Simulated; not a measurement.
Ligand exchange: MgHCl + GaH2(SH) → MgH(SH) + GaH2Cl

Species: MgHCl `[MgH][Cl]`, singlet; GaH2(SH), singlet; MgH(SH), singlet; GaH2Cl `[Cl][GaH2]`, singlet. The partners trade Cl for SH: Mg–Cl and Ga–SH bonds give way to Mg–SH and Ga–Cl.

Shapes, held fixed at every level: PBE0-D4/def2-TZVP. Programs: an electronic-structure code. The zero-point and thermal change to 298 K, harmonic and unscaled (PBE0-D4/def2-TZVP), is -2.7 kJ/mol.

```csv
level,kind,ΔH(298 K) (kJ/mol),less CCSD(T)/def2-TZVPP,core time (sum over the molecules)
SPW92/def2-TZVPP,LDA,+42.6,+1.9,3.8 s
r2SCAN-D4/def2-TZVPP,meta-GGA,+43.4,+2.7,15 s
B3LYP-D4/def2-TZVPP,global hybrid,+42.0,+1.3,10 s
wB97M-V/def2-TZVPP,range-separated hybrid,+41.0,+0.3,29 s
wB97X-V/def2-TZVPP,range-separated hybrid,+41.0,+0.3,22 s
CCSD/def2-SVP,coupled cluster or CI,+43.6,+2.9,–
CCSD/def2-TZVPP,coupled cluster or CI,+40.6,-0.1,–
CCSD(T)/def2-TZVPP,coupled cluster or CI,+40.7,0.0,32 s
```

The highest level, CCSD(T)/def2-TZVPP, gives ΔH(298 K) = +40.7 kJ/mol; the levels span +40.6 to +43.6. The column of differences is taken from that level and isn't an error. No measured value is set beside it here. Relativity is left out for Ga unless named. Correlated rows may include outer-core shells of Ga, Mg, which these sets cover unevenly. Core time is wall time times threads, on shared x86 and Arm servers, and rough.

Run times: 32 timed runs behind this (inputs of 3 to 5 atoms) took 0.25 to 30 s of wall time each (median 1.3 s), on 2 to 4 threads of Arm Neoverse V2 (where recorded). Among them: CCSD(T)/def2-SVP single point (4 runs), 0.25 to 0.85 s each; PBE0-D4/def2-TZVP vibrational analysis (4 runs), 3.8 to 30 s each. Each time covers all that its run computed. Some hosts were shared, so the times are rough. The program was a development build.
